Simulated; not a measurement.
Gas-phase electronic energies from the program, PBE0-D4/def2-TZVP geometries. CCSD(T)/CBS adds triple-zeta CCSD(T) − MP2 to the extrapolated MP2 energy (def2 sets, frozen cores). This one scheme is used for every species. DFT in def2-TZVPP. B3LYP here is the variant with VWN-RPA as its local correlation; programs differ in this. One conformer a species, not always the lowest.

Consider the formal hydrolysis of the Si–Si bond: `C=N[SiH](N)[SiH3]` + H₂O → `C=N[SiH](N)O` + SiH₄.

```csv
level,ΔE (kcal/mol),difference from CCSD(T)/CBS
PBE-D4,-23.3,5.0
r2SCAN-D4,-28.4,-0.1
PBE0-D4,-25.0,3.3
B3LYP-D4,-28.4,-0.1
ωB97X-V,-28.8,-0.5
ωB97M-V,-30.2,-1.9
B2PLYP,-30.4,-2.1
PBE,-24.1,4.2
r2SCAN,-28.7,-0.4
PBE0,-25.9,2.4
B3LYP,-29.8,-1.5
HF/def2-TZVPP,-35.3,-7.0
MP2/def2-TZVPP,-30.1,-1.8
SCS-MP2/def2-TZVPP,-31.2,-2.9
CCSD/def2-TZVPP,-29.9,-1.6
CCSD(T)/def2-TZVPP,-29.1,-0.8
HF/def2-QZVPP,-35.4,-7.1
MP2/def2-QZVPP,-29.7,-1.4
SCS-MP2/def2-QZVPP,-30.7,-2.4
HF/CBS(def2),-35.5,-7.2
MP2/CBS(def2),-29.3,-1.0
CCSD/CBS(def2),-29.1,-0.8
CCSD(T)/CBS,-28.3,0
```

Largest T1 diagnostic among the species: 0.013.

The D4 term adds +1.4 kcal/mol with B3LYP and +0.9 kcal/mol with PBE0; it sums over pairs of atoms, weighted by their polarisabilities, and B3LYP, whose exchange is more repulsive, gets the larger term. From PBE to PBE0 (25 % exact exchange), in def2-TZVPP and without D4, ΔE moves by −1.7 kcal/mol.

CCSD(T)/CBS has its own doubt, a few kJ/mol and more with outer-core shells, so smaller differences from it don't rank the levels.

Wall-clock times of runs on species here (3 to 13 atoms): B97M-V/def2-TZVPP single point (2 runs), 0.55 to 2 s each on 2 threads; CCSD(T)/def2-TZVPP single point (4 runs), 0.3 s to 4.3 min each on 2 to 4 threads. They ran on Arm Neoverse V1 or Intel Xeon Platinum 8259CL (where recorded). Some hosts were shared with other jobs. The program was a development build.
